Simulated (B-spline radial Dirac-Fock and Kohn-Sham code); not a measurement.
**X-ray emission lines of Md⁵³⁺**

System: mendelevium as Md⁵³⁺, configuration [Kr] 4d10 4f2.

Model: multi-electron Dirac-Fock with separately optimised hole states, Breit and Lamb-shift corrections added in first order. Program: a radial atomic solver. A line energy is the difference of two single-hole energies; the list is a selection of electric-dipole transitions between resolved j subshells. Correlation energy is missing from these numbers.

```csv
line,energy (eV),wavelength (Å)
K-N3,144468.0,0.085821
K-N2,144005.1,0.086097
K-M3,140037.0,0.088537
K-M2,138565.5,0.089477
K-L3,124174.1,0.099847
K-L2,118090.6,0.10499
L1-N3,27335.7,0.45356
L1-N2,26872.8,0.46137
L2-N4,26685.4,0.46461
L2-N1,25714.6,0.48216
L1-M3,22904.7,0.54130
L2-M4,22597.5,0.54866
```

Values without a named source are computed, but for edge energies of neutral atoms, which are taken from tables.
